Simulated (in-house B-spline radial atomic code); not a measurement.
Configurations of U²⁺, with energies counted from [Rn] (5f5/2)4. Computed with a radial B-spline atomic code at the basis-set limit: Dirac-Hartree-Fock, average of each configuration as written, Fermi nucleus of rms radius 5.8571 fm. Energies include first-order Breit, QED and recoil terms.

Occupations are held fixed; configurations that lie above the ionisation limit could autoionise.

```csv
configuration,E - E(ref) (eV),highest orbital,its <r> (bohr)
[Rn] (5f5/2)3 (5f7/2)1,1.4164,5f7/2,1.561
[Rn] (5f5/2)3 (8f7/2)1,13.634,8f7/2,16.96
[Rn] (5f7/2)3 (7g9/2)1,16.751,7g9/2,21.07
[Rn] (5f7/2)3 (10g9/2)1,18.029,10g9/2,46.52
[Xe] (4f5/2)5 (4f7/2)8 5d10 (5f7/2)5 6s2 6p6,390.43,5f7/2,1.421
```

**Question.** Order these further configurations by energy, lowest first.
A. [Xe] (4f5/2)5 (4f7/2)8 5d10 (5f7/2)4 6s2 6p6 (6g7/2)1
B. [Rn] (5f5/2)1 (5f7/2)2 10s1
C. [Xe] 4f14 (5d3/2)3 (5d5/2)6 (5f5/2)1 (5f7/2)3 6s2 6p6 10s1
D. [Xe] 4f14 (5d3/2)4 (5d5/2)5 (5f5/2)4 6s2 6p6 (7f7/2)1
E. [Xe] 4f14 (5d3/2)3 (5d5/2)6 (5f7/2)4 6s2 6p6 (7p1/2)1

**Answer.** B (15.216 eV), D (106.79 eV), E (108.92 eV), C (120.05 eV), A (405.1 eV).

Time and hardware: 11 timed runs behind this took 1.3 to 4.8 s of wall time each (median 1.5 s), on one thread (processor not recorded).
